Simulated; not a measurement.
All-electron atom: Md62+ in [Kr] 4d3.

Method: scalar-relativistic Kohn-Sham, PBEsol, spin-polarised, spherical densities, finite nucleus; open shells are filled with parallel spins first (spin-orbit coupling, left out, can overturn this in heavy ions); Fermi nuclear charge, rms radius 5.89 fm (estimated from 0.836 A^(1/3) + 0.57 fm); computed with a radial shooting solver on a logarithmic mesh with Libxc functionals.

Energy parts (hartree):
| part | energy |
|---|---|
| total | -32428.0172 |
| kinetic | 40529.0600 |
| electron-nucleus | -78204.7728 |
| Hartree | 5647.9811 |
| exchange-correlation | -400.2854 |

Orbitals (lengths in bohr, moments of r in powers of bohr; <r^-3> diverges for s and p1/2):
1s up: occ. 1; eigenvalue (hartree) -5506.729; <1/r> 146.7; <r> 0.01181
1s down: occ. 1; eigenvalue (hartree) -5506.724; <1/r> 146.7; <r> 0.01181
2s up: occ. 1; eigenvalue (hartree) -1177.224; <1/r> 34.67; <r> 0.04948
2s down: occ. 1; eigenvalue (hartree) -1177.033; <1/r> 34.67; <r> 0.04948
2p up: occ. 3; eigenvalue (hartree) -968.9862; <1/r> 27.28; <r> 0.04747; <r^-3> 71530
2p down: occ. 3; eigenvalue (hartree) -968.8142; <1/r> 27.29; <r> 0.04746; <r^-3> 71550
3s up: occ. 1; eigenvalue (hartree) -401.1033; <1/r> 12.80; <r> 0.1267
3s down: occ. 1; eigenvalue (hartree) -400.9905; <1/r> 12.80; <r> 0.1267
3p up: occ. 3; eigenvalue (hartree) -343.9080; <1/r> 10.77; <r> 0.1325; <r^-3> 18600
3p down: occ. 3; eigenvalue (hartree) -343.7828; <1/r> 10.78; <r> 0.1324; <r^-3> 18610
3d up: occ. 5; eigenvalue (hartree) -302.6659; <1/r> 9.869; <r> 0.1207; <r^-3> 1886
3d down: occ. 5; eigenvalue (hartree) -302.4910; <1/r> 9.869; <r> 0.1207; <r^-3> 1886
4s up: occ. 1; eigenvalue (hartree) -188.4382; <1/r> 6.119; <r> 0.2544
4s down: occ. 1; eigenvalue (hartree) -187.9446; <1/r> 6.119; <r> 0.2544
4p up: occ. 3; eigenvalue (hartree) -167.5577; <1/r> 5.364; <r> 0.2703; <r^-3> 6442
4p down: occ. 3; eigenvalue (hartree) -167.0717; <1/r> 5.361; <r> 0.2704; <r^-3> 6434
4d up: occ. 3; eigenvalue (hartree) -151.1564; <1/r> 4.961; <r> 0.2683; <r^-3> 649.2
4d down: occ. 0; eigenvalue (hartree) -150.6678; <1/r> 4.960; <r> 0.2684; <r^-3> 649.1

The highest occupied level is 4d up at -4113.2 eV. The electron density at the nucleus is 1.494e+07 e/bohr^3 (large components only). Summed over all electrons, <r^2> = 1.241 bohr^2, which gives a Langevin (diamagnetic) susceptibility term of -0.983 x 10^-6 cm^3/mol. For comparison, the ionisation energy in NIST's Atomic Spectra Database is 4194 eV (theoretical). In exact Kohn-Sham theory the highest level is minus the ionisation energy, but local and semilocal functionals leave it too shallow, through self-interaction and a potential that decays too fast; potentials with the right tail come closer.

Run time: the run behind this took 0.18 s on one thread (processor not recorded).
